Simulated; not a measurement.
Isolated molecules relaxed with PBE0-D4/def2-TZVP; ΔE leaves out vibrations. CCSD(T)/CBS is the MP2 limit (def2-TZVPP, def2-QZVPP) plus CCSD(T) − MP2 in def2-TZVPP, frozen cores. This one scheme is used for every species. DFT in def2-TZVPP. B3LYP here is the variant with VWN-RPA as its local correlation; programs differ in this. For Ge outer-core shells are correlated without core-valence functions, which leaves a few kJ/mol of doubt a bond. Scalar relativity is left out up to krypton. One conformer a species, not always the lowest.

`O=CCC=O` + GeH₄ → `O=C[CH2][GeH3]` + `C=O`  (formal exchange of groups at a C–C bond)

| level | ΔE (eV) |
| --- | --- |
| r2SCAN-D4 | 0.00 |
| PBE0-D4 | -0.03 |
| B3LYP-D4 | -0.05 |
| ωB97M-V | -0.04 |
| HF/def2-TZVPP | -0.01 |
| CCSD/def2-TZVPP | -0.09 |
| CCSD(T)/def2-TZVPP | -0.09 |
| CCSD/CBS(def2) | -0.10 |

Task: What does CCSD(T)/CBS give? (Best estimate.)

Result: The calculation gave: -0.11 eV. The listed levels differ from it by 0.11, 0.08, 0.06, 0.07, 0.10, 0.02, 0.02, 0.01 eV.

Largest T1 diagnostic among the species: 0.016.

In def2-TZVPP, CCSD(T) changes the Hartree–Fock value by −0.08 eV (the triples alone add −0.00 eV) and MP2 changes it by −0.13 eV.

CCSD(T)/CBS has its own doubt, a few kJ/mol and more with outer-core shells, so smaller differences from it don't rank the levels.

Wall-clock times of runs on species here (4 to 10 atoms): PBE0-D4/def2-TZVPP single point (4 runs), 0.35 to 5.5 s each; CCSD(T)/def2-TZVPP single point (4 runs), 1 s to 2.6 min each. They ran on 2 to 4 threads of Arm Neoverse V2 (where recorded). Some hosts were shared with other jobs. The program was a development build.
